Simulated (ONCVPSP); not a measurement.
**PBEsol ONCV dataset for Pu, scalar-relativistic all-electron reference.**

Input for ONCVPSP 4.0.1:

```
# ATOM AND REFERENCE CONFIGURATION
# atsym  z   nc   nv     iexc    psfile
  Pu 94.00   13    4  -116133      upf
#
#   n    l    f
    1    0    2.00
    2    0    2.00
    2    1    6.00
    3    0    2.00
    3    1    6.00
    3    2   10.00
    4    0    2.00
    4    1    6.00
    4    2   10.00
    4    3   14.00
    5    0    2.00
    5    1    6.00
    5    2   10.00
    5    3    6.00
    6    0    2.00
    6    1    6.00
    7    0    2.00
#
# PSEUDOPOTENTIAL AND OPTIMIZATION
# lmax
    3
#
#   l,   rc,      ep,       ncon, nbas, qcut
    0    2.55    0.00    5    8    6.20
    1    2.10    0.00    3    6    5.50
    2    2.10    0.11    3    7    4.40
    3    1.10    0.00    4    7    9.40
#
# LOCAL POTENTIAL
# lloc, lpopt,  rc(5),   dvloc0
    3    5    1.10    0.00
#
# VANDERBILT-KLEINMAN-BYLANDER PROJECTORs
# l, nproj, debl
    0    2    3.50
    1    1    2.50
    2    2    2.20
    3    0    0.50
#
# MODEL CORE CHARGE
# icmod, fcfact, rcfact
    3    6.00    1.50
#
# LOG DERIVATIVE ANALYSIS
# epsh1, epsh2, depsh
   -3.00    5.00    0.02
#
# OUTPUT GRID
# rlmax, drl
    6.00    0.01
#
# TEST CONFIGURATIONS
# ncnf
    4
# nvcnf
#   n    l    f
    4
    5    3    6.00
    6    0    2.00
    6    1    6.00
    7    0    1.00
#
    4
    5    3    6.00
    6    0    2.00
    6    1    6.00
    7    0    0.00
#
    4
    5    3    5.00
    6    0    2.00
    6    1    6.00
    7    0    0.00
#
    5
    5    3    6.00
    6    0    2.00
    6    1    6.00
    7    0    1.00
    6    2    1.00
#
```

Command:

```bash
oncvpsp.x < Pu.dat > Pu.out
```

Resulting log (shortened: citation, most of the input echo, consistency checks and plot data are left out):

```
ONCVPSP  (Optimized Norm-Conservinng Vanderbilt PSeudopotential)
scalar-relativistic version 4.0.1

#   n    l    f        energy (Ha)
    1    0    2.00    -4.4970622E+03
    2    0    2.00    -8.4774296E+02
    2    1    6.00    -6.9828929E+02
    3    0    2.00    -2.1547195E+02
    3    1    6.00    -1.7423610E+02
    3    2   10.00    -1.3979937E+02
    4    0    2.00    -5.5538263E+01
    4    1    6.00    -4.2090077E+01
    4    2   10.00    -2.9017921E+01
    4    3   14.00    -1.5306688E+01
    5    0    2.00    -1.2397269E+01
    5    1    6.00    -8.1922431E+00
    5    2   10.00    -3.8928916E+00
    5    3    6.00    -7.3407951E-02
    6    0    2.00    -1.8036864E+00
    6    1    6.00    -8.2369776E-01
    7    0    2.00    -1.4272703E-01

Reference configufation results
  iterations    33
  all-electron total energy (Ha)   -2.95639316D+04

Begin loop to  construct optimized pseudo wave functions
and semi-local pseudopoentials for all angular momenta

Calculating optimized projector #   1

 for l=   0

    Fraction of norm inside rc  0.982060
    Optimizing pswf for qcut=   6.19 a_B^-1,  ecut=  19.18 Ha
    Residual kinetic energy error=  1.84D-07 Ha

    Energy error per electron        Cutoff
         Ha          eV             Ha
         0.01000     0.27211        9.48
         0.00100     0.02721       12.48
         0.00010     0.00272       14.74
         0.00001     0.00027       16.40

Calculating optimized projector #   2

 for l=   0

    Fraction of norm inside rc  0.108293
    Optimizing pswf for qcut=   6.19 a_B^-1,  ecut=  19.18 Ha
    Residual kinetic energy error=  1.32D-07 Ha

    Energy error per electron        Cutoff
         Ha          eV             Ha
         0.01000     0.27211        7.15
         0.00100     0.02721       10.96
         0.00010     0.00272       13.81
         0.00001     0.00027       15.93

Calculating optimized projector #   1

 for l=   1

    Fraction of norm inside rc  0.743834
    Optimizing pswf for qcut=   5.50 a_B^-1,  ecut=  15.11 Ha
    Residual kinetic energy error=  1.93D-05 Ha

    Energy error per electron        Cutoff
         Ha          eV             Ha
         0.01000     0.27211        7.14
         0.00100     0.02721       10.98
         0.00010     0.00272       13.45
         0.00001     0.00027       24.51

WARNING wellstate: moderately localized bound state found for n= 6 l=  2
WARNING scattering state with energy  0.05000000
WARNING will be used for the first projector

   Wellstate for l =  2  n =  6
     eigenvalue =   0.0500
     asymptotic potential =   0.5500
     half-point radius =  3.7808

   Wellstate for l =  2  n =  8
     eigenvalue =   2.2500
     asymptotic potential =   2.7500
     half-point radius =  4.2176

Calculating optimized projector #   1

 for l=   2

    Fraction of norm inside rc  0.338442
    Optimizing pswf for qcut=   4.41 a_B^-1,  ecut=   9.70 Ha
    Residual kinetic energy error=  8.53D-05 Ha

    Energy error per electron        Cutoff
         Ha          eV             Ha
         0.01000     0.27211        3.75
         0.00100     0.02721        5.15
         0.00010     0.00272        9.14
         0.00001     0.00027       38.44

Calculating optimized projector #   2

 for l=   2

    Fraction of norm inside rc  0.127661
    Optimizing pswf for qcut=   4.41 a_B^-1,  ecut=   9.70 Ha
    Residual kinetic energy error=  3.44D-04 Ha

    Energy error per electron        Cutoff
         Ha          eV             Ha
         0.01000     0.27211        5.29
         0.00100     0.02721        7.35
         0.00010     0.00272       16.61
         0.00001     0.00027       54.87

Calculating optimized projector #   1

 for l=   3

    Fraction of norm inside rc  0.389120
    Optimizing pswf for qcut=   9.39 a_B^-1,  ecut=  44.08 Ha
    Residual kinetic energy error=  1.93D-02 Ha

    Energy error per electron        Cutoff
         Ha          eV             Ha
         0.01000     0.27211       49.09
         0.00100     0.02721      144.06
         0.00010     0.00272      169.69
         0.00001     0.00027      227.32

Construct Vanderbilt / Kleinmman-Bylander projectors

B matrix Hermiticity error, ll=   0
   1   2    1.6017E-04

  Orthonormal projector coefficients  1.5283E+01  1.3314E+00

B matrix Hermiticity error, ll=   2
   1   2   -1.8734E-04

  Orthonormal projector coefficients  7.7673E+00  5.9402E-01

Model core correction analysis
  based on d2Exc/dn_idn_j

d2excae - all-electron derivatives

   -1.395390D-02   -1.480072D-02   -1.191157D-02   -2.949837D-03
   -1.480051D-02   -2.131560D-02   -1.696998D-02   -1.288089D-03
   -1.191134D-02   -1.696994D-02   -1.895606D-02   -3.262199D-03
   -2.948935D-03   -1.287965D-03   -3.261540D-03   -2.506475D-02

d2excps - pseudofunction derivatives with no core correction

   -2.676551D-02   -2.420778D-02   -1.642286D-02   -3.710277D-03
   -2.420794D-02   -2.598960D-02   -1.936444D-02   -1.700356D-03
   -1.642291D-02   -1.936451D-02   -1.994554D-02   -3.475913D-03
   -3.709429D-03   -1.700246D-03   -3.475250D-03   -2.509734D-02

rms 2nd derivative error    5.109537E-03

rmatch, rhocmatch    1.1264    7.3040

Teter function model core charge with specified parameters

d2excps - pseudofunction derivatives with core correction

   -1.443156D-02   -1.400493D-02   -1.128406D-02   -3.006228D-03
   -1.400489D-02   -1.609261D-02   -1.363515D-02   -1.136541D-03
   -1.128392D-02   -1.363504D-02   -1.606503D-02   -3.248723D-03
   -3.005326D-03   -1.136408D-03   -3.248067D-03   -2.504544D-02

rms 2nd derivative error    1.939962E-03

Pseudoatom total energy  -72.246541

Diagnostic tests using Vanderbilt-Kleinman-Bylander pseudopotentials
  1 or more projectors used as specified by nproj input data

   l    rcore       rmatch      e in        delta e   norm test  slope test

   0   2.5563834   2.6340007  -1.8036864   0.0000011   1.0001586   1.0001464
   0   2.5563834   2.6340007  -0.1427270   0.0000007   1.0000204   1.0000161

   1   2.1110115   2.1751064  -0.8236978   0.0000118   0.9999986   1.0000287

   2   2.1110115   2.1751064   0.0500000   0.0000488   1.0000757   1.0000757
   2   2.1110115   2.1751064   2.2500000  -0.0000265   1.0014743   1.0014743

   3   1.1063911   1.1399836  -0.0734080   0.0000892   1.0000453   0.9998709

 Testing for bound ghosts
   n   l    E NL Schr. Eq   E Basis Diag.   E Cutoff

       0                      -18.666235     40.65  WARNING - GHOST(-)
   1   0       -1.803685       -1.801018     40.65
   2   0       -0.142726       -0.131506     40.65

       1                       -5.563324     22.31  WARNING - GHOST(-)
   2   1       -0.823686       -0.821864     22.31

   3   2       -0.049247       -0.025744     57.58

 Testing for highly-localized positive-energy ghosts
       l    <radius>/rc     E Basis Diag.   E Cutoff

       2        0.356172        2.425118     57.58  WARNING - GHOST(+)

Test configuration 0

   n   l     f        eae           eps        diff
   1   0  2.0000-4497.06217032
   2   0  2.0000 -847.74296086
   2   1  6.0000 -698.28929059
   3   0  2.0000 -215.47194509
   3   1  6.0000 -174.23610172
   3   2 10.0000 -139.79936521
   4   0  2.0000  -55.53826321
   4   1  6.0000  -42.09007681
   4   2 10.0000  -29.01792127
   4   3 14.0000  -15.30668752
   5   0  2.0000  -12.39726927
   5   1  6.0000   -8.19224309
   5   2 10.0000   -3.89289157
   5   3  6.0000   -0.07340795   -0.07331874    8.92D-05
   6   0  2.0000   -1.80368640   -1.80368534    1.07D-06
   6   1  6.0000   -0.82369776   -0.82368596    1.18D-05
   7   0  2.0000   -0.14272703   -0.14272636    6.69D-07

    Total energies and differences
      AE_ref= -2.95639316D+04  AE_tst= -2.95639316D+04  dif=  0.00D+00
      PS_ref= -7.22465414D+01  PS_tst= -7.22465414D+01  dif=  2.13D-13
      PSP excitation error= -2.13D-13

Test configuration 1

   n   l     f        eae           eps        diff
   1   0  2.0000-4497.28828682
   2   0  2.0000 -847.96797406
   2   1  6.0000 -698.51434802
   3   0  2.0000 -215.69594132
   3   1  6.0000 -174.46009749
   3   2 10.0000 -140.02339843
   4   0  2.0000  -55.76242275
   4   1  6.0000  -42.31426204
   4   2 10.0000  -29.24209795
   4   3 14.0000  -15.53075541
   5   0  2.0000  -12.62153089
   5   1  6.0000   -8.41675063
   5   2 10.0000   -4.11794573
   5   3  6.0000   -0.29941581   -0.29931429    1.02D-04
   6   0  2.0000   -2.03221914   -2.03197435    2.45D-04
   6   1  6.0000   -1.05254680   -1.05241613    1.31D-04
   7   0  1.0000   -0.32826094   -0.32826939   -8.45D-06

    Total energies and differences
      AE_ref= -2.95639316D+04  AE_tst= -2.95636980D+04  dif=  2.34D-01
      PS_ref= -7.22465414D+01  PS_tst= -7.20127586D+01  dif=  2.34D-01
      PSP excitation error= -1.71D-04

Test configuration 2

   n   l     f        eae           eps        diff
   1   0  2.0000-4497.55054525
   2   0  2.0000 -848.22868861
   2   1  6.0000 -698.77511090
   3   0  2.0000 -215.95529770
   3   1  6.0000 -174.71945034
   3   2 10.0000 -140.28280185
   4   0  2.0000  -56.02196453
   4   1  6.0000  -42.57382856
   4   2 10.0000  -29.50164730
   4   3 14.0000  -15.79016168
   5   0  2.0000  -12.88107620
   5   1  6.0000   -8.67656019
   5   2 10.0000   -4.37834871
   5   3  6.0000   -0.55964501   -0.55959568    4.93D-05
   6   0  2.0000   -2.29610051   -2.29556839    5.32D-04
   6   1  6.0000   -1.31474440   -1.31441119    3.33D-04

    Total energies and differences
      AE_ref= -2.95639316D+04  AE_tst= -2.95632699D+04  dif=  6.62D-01
      PS_ref= -7.22465414D+01  PS_tst= -7.15843072D+01  dif=  6.62D-01
      PSP excitation error= -5.21D-04

Test configuration 3

psatom: WARNING lschvkbb convergence error n,l,iter=   4   3   3
ea(ii),et,emin,emax -7.331874E-02 -8.065062E-02 -8.065062E-02 -8.065062E-02
run_config: WARNING for fully non-local PS atom, stg. 1
 WARNING no output for configuration 4

Test configuration 4

   n   l     f        eae           eps        diff
   1   0  2.0000-4497.04775364
   2   0  2.0000 -847.72735099
   2   1  6.0000 -698.27366422
   3   0  2.0000 -215.45696871
   3   1  6.0000 -174.22113038
   3   2 10.0000 -139.78425284
   4   0  2.0000  -55.52326029
   4   1  6.0000  -42.07503738
   4   2 10.0000  -29.00283999
   4   3 14.0000  -15.29167812
   5   0  2.0000  -12.38186359
   5   1  6.0000   -8.17655641
   5   2 10.0000   -3.87645521
   5   3  6.0000   -0.05621445   -0.05691384   -6.99D-04
   6   0  2.0000   -1.78444805   -1.78498676   -5.39D-04
   6   1  6.0000   -0.80605887   -0.80568154    3.77D-04
   7   0  1.0000   -0.13624879   -0.13635083   -1.02D-04
   6   2  1.0000   -0.04088660   -0.04067121    2.15D-04

    Total energies and differences
      AE_ref= -2.95639316D+04  AE_tst= -2.95638373D+04  dif=  9.43D-02
      PS_ref= -7.22465414D+01  PS_tst= -7.21518231D+01  dif=  9.47D-02
      PSP excitation error= -3.71D-04
```

Note: ghosts flagged at negative energy: s at -507.9 eV, p at -151.4 eV; GHOST(+) flagged for d at 66.0 eV. A true bound ghost makes a file unfit for plane-wave use.

The run took about 5.4 s on one core of a shared server CPU.
